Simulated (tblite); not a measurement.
Parent: `[CH3:1][SiH2:2][NH:3][Si@@H:4]([NH2:5])[SH:6]` with C1–Si2–N3–Si4 -65°, Si2–N3–Si4–N5 -57°, N3–Si4–N5–H 155° and -60°, N3–Si4–S6–H 42°, CH10N2SSi2.

Computed geometry: GFN2-xTB, gas phase. One conformer each, not checked by frequencies here.

```json
{"coordinate of the parent": "C1–Si2", "value": "1.894 Å"}
{"coordinate of the parent": "Si2–N3", "value": "1.744 Å"}
{"coordinate of the parent": "N3–Si4", "value": "1.725 Å"}
{"coordinate of the parent": "Si4–N5", "value": "1.713 Å"}
{"coordinate of the parent": "Si4–S6", "value": "2.150 Å"}
{"coordinate of the parent": "C1–Si2–N3", "value": "109.8°"}
{"coordinate of the parent": "Si2–N3–Si4", "value": "129.9°"}
{"coordinate of the parent": "N3–Si4–N5", "value": "111.7°"}
{"coordinate of the parent": "N3–Si4–S6", "value": "111.5°"}
{"coordinate of the parent": "N5–Si4–S6", "value": "102.2°"}
```

Problem. How does the shared frame change in `[CH3:1][SiH2:2][NH:3][Si:4]([NH2:5])([SH:6])[SH:7]` with C1–Si2–N3–Si4 -170°, Si2–N3–Si4–N5 79°, N3–Si4–N5–H 79° and -64°, N3–Si4–S6–H 68°, N3–Si4–S7–H -177°, CH10N2S2Si2? Atoms pair as C1 = C1, Si2 = Si2, N3 = N3, Si4 = Si4, N5 = N5, S6 = S6 (parent first).

Solution. 
```json
{"parent": "C1–Si2", "relative": "C1–Si2", "value in the relative": "1.891 Å", "change": "-0.003"}
{"parent": "Si2–N3", "relative": "Si2–N3", "value in the relative": "1.742 Å", "change": "-0.002"}
{"parent": "N3–Si4", "relative": "N3–Si4", "value in the relative": "1.720 Å", "change": "-0.005"}
{"parent": "Si4–N5", "relative": "Si4–N5", "value in the relative": "1.715 Å", "change": "+0.002"}
{"parent": "Si4–S6", "relative": "Si4–S6", "value in the relative": "2.157 Å", "change": "+0.007"}
{"parent": "C1–Si2–N3", "relative": "C1–Si2–N3", "value in the relative": "106.0°", "change": "-3.8"}
{"parent": "Si2–N3–Si4", "relative": "Si2–N3–Si4", "value in the relative": "127.4°", "change": "-2.5"}
{"parent": "N3–Si4–N5", "relative": "N3–Si4–N5", "value in the relative": "120.0°", "change": "+8.3"}
{"parent": "N3–Si4–S6", "relative": "N3–Si4–S6", "value in the relative": "108.2°", "change": "-3.3"}
{"parent": "N5–Si4–S6", "relative": "N5–Si4–S6", "value in the relative": "103.2°", "change": "+1.0"}
```

Of the parent's bonds, Si4–S6 changes most (+0.007 Å). Bonds of the relative outside the shared frame: Si4–S7 2.150 Å. Point group C1 → C1.

Problem. How does the shared frame change in `[CH3:1][SiH2:2][NH:3][Si@:4]([NH2:5])([SH:6])[N:7]([CH3:8])[CH3:9]` with C1–Si2–N3–Si4 -58°, Si2–N3–Si4–N5 -170°, N3–Si4–N5–H 53° and -172°, N3–Si4–S6–H 76°, N3–Si4–N7–C8 -63°, C3H15N3SSi2? Atoms pair as C1 = C1, Si2 = Si2, N3 = N3, Si4 = Si4, N5 = N5, S6 = S6 (parent first).

Solution. 
```
    parent    relative  value in the relative  change
    C1–Si2      C1–Si2                1.896 Å  +0.002
    Si2–N3      Si2–N3                1.740 Å  -0.004
    N3–Si4      N3–Si4                1.733 Å  +0.008
    Si4–N5      Si4–N5                1.726 Å  +0.013
    Si4–S6      Si4–S6                2.161 Å  +0.011
 C1–Si2–N3   C1–Si2–N3                 111.7°    +1.9
Si2–N3–Si4  Si2–N3–Si4                 127.5°    -2.4
 N3–Si4–N5   N3–Si4–N5                 104.5°    -7.2
 N3–Si4–S6   N3–Si4–S6                 112.7°    +1.2
 N5–Si4–S6   N5–Si4–S6                 104.9°    +2.7
```

Of the parent's bonds, Si4–N5 changes most (+0.013 Å). Bonds of the relative outside the shared frame: Si4–N7 1.718, N7–C8 1.442, N7–C9 1.443 Å. Point group C1 → C1.

Problem. How does the shared frame change in `[CH3:1][CH2:2][Si@@:3]([NH2:4])([SH:5])[NH:6][SiH2:7][CH3:8]` with C1–C2–Si3–N4 -55°, C2–Si3–N4–H 162° and -58°, C2–Si3–S5–H -61°, C2–Si3–N6–Si7 -33°, Si3–N6–Si7–C8 176°, C3H14N2SSi2? Atoms pair as C1 = C8, Si2 = Si7, N3 = N6, Si4 = Si3, N5 = N4, S6 = S5 (parent first).

Solution. 
| parent | relative | value in the relative | change |
| --- | --- | --- | --- |
| C1–Si2 | C8–Si7 | 1.894 Å | 0.000 |
| Si2–N3 | Si7–N6 | 1.738 Å | -0.006 |
| N3–Si4 | N6–Si3 | 1.732 Å | +0.007 |
| Si4–N5 | Si3–N4 | 1.726 Å | +0.013 |
| Si4–S6 | Si3–S5 | 2.169 Å | +0.019 |
| C1–Si2–N3 | C8–Si7–N6 | 106.7° | -3.1 |
| Si2–N3–Si4 | Si7–N6–Si3 | 129.5° | -0.4 |
| N3–Si4–N5 | N6–Si3–N4 | 114.8° | +3.1 |
| N3–Si4–S6 | N6–Si3–S5 | 107.7° | -3.8 |
| N5–Si4–S6 | N4–Si3–S5 | 104.0° | +1.8 |

Of the parent's bonds, Si4–S6 changes most (+0.019 Å). Bonds of the relative outside the shared frame: C1–C2 1.524, C2–Si3 1.895 Å. Point group C1 → C1.

Problem. How does the shared frame change in `[CH2:1]=[CH:2][CH2:3][Si@@:4]([NH2:5])([SH:6])[NH:7][SiH2:8][CH3:9]` with C1–C2–C3–Si4 -101°, C2–C3–Si4–N5 -56°, C3–Si4–N5–H -65° and 153°, C3–Si4–S6–H -32°, C3–Si4–N7–Si8 -34°, C4H14N2SSi2? Atoms pair as C1 = C9, Si2 = Si8, N3 = N7, Si4 = Si4, N5 = N5, S6 = S6 (parent first).

Solution. 
```json
{"parent": "C1–Si2", "relative": "C9–Si8", "value in the relative": "1.894 Å", "change": "0.000"}
{"parent": "Si2–N3", "relative": "Si8–N7", "value in the relative": "1.740 Å", "change": "-0.004"}
{"parent": "N3–Si4", "relative": "N7–Si4", "value in the relative": "1.731 Å", "change": "+0.006"}
{"parent": "Si4–N5", "relative": "Si4–N5", "value in the relative": "1.723 Å", "change": "+0.010"}
{"parent": "Si4–S6", "relative": "Si4–S6", "value in the relative": "2.163 Å", "change": "+0.013"}
{"parent": "C1–Si2–N3", "relative": "C9–Si8–N7", "value in the relative": "106.2°", "change": "-3.6"}
{"parent": "Si2–N3–Si4", "relative": "Si8–N7–Si4", "value in the relative": "129.4°", "change": "-0.5"}
{"parent": "N3–Si4–N5", "relative": "N7–Si4–N5", "value in the relative": "114.1°", "change": "+2.4"}
{"parent": "N3–Si4–S6", "relative": "N7–Si4–S6", "value in the relative": "109.8°", "change": "-1.7"}
{"parent": "N5–Si4–S6", "relative": "N5–Si4–S6", "value in the relative": "105.2°", "change": "+3.0"}
```

Of the parent's bonds, Si4–S6 changes most (+0.013 Å). Bonds of the relative outside the shared frame: C1=C2 1.322, C2–C3 1.485, C3–Si4 1.903 Å. Point group C1 → C1.

Time and hardware: 5 timed runs behind this (GFN2-xTB geometry optimisation; inputs of 16 to 24 atoms) took 0.69 to 4.5 s of wall time each (median 2.9 s), on one thread of Arm Neoverse N1 or Arm Neoverse V2. The hosts were shared, so the times are rough.
